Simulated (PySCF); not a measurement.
These are B3LYP-D3(BJ)/def2-TZVP // B3LYP-D3(BJ)/def2-SVP (PySCF) values and carry that method's errors. Gas-phase values, no solvent. One relaxed conformer stands for a flexible species; it need not be the lowest. B3LYP has the VWN-RPA correlation part, as in Gaussian. Delta-SCF ions had no search for a lower state. 

Reference species (SMILES): `C=CC(=C)c1ccccc1[SiH3]` (C–C–C–C torsion -176°, C–C–C–C torsion -110°) (neutral, multiplicity 1).

The LUMO is -1.30 eV, the vertical ionisation energy (Delta-SCF) comes out as 8.32 eV and the HOMO comes out as -6.58 eV.

After one change: the LUMO falls by 0.49 eV; the vertical ionisation energy (Delta-SCF) falls by 0.45 eV; the HOMO rises by 0.34 eV.

Problem. What was changed between the two runs? The new species is one of these.
(A) `C=CC(=C)c1ccc([SiH3])cc1` (C–C–C–C torsion -170°, C–C–C–C torsion -127°)
(B) `C=C/C([SiH3])=C\c1ccccc1` (C–C–C–Si torsion -18°, C–C–C–C torsion 148°)
(C) `C=CC(=C)c1cccc([SiH3])c1` (C–C–C–C torsion 171°, C–C–C–C torsion 126°)

Solution. B, `C=C/C([SiH3])=C\c1ccccc1` (C–C–C–Si torsion -18°, C–C–C–C torsion 148°)
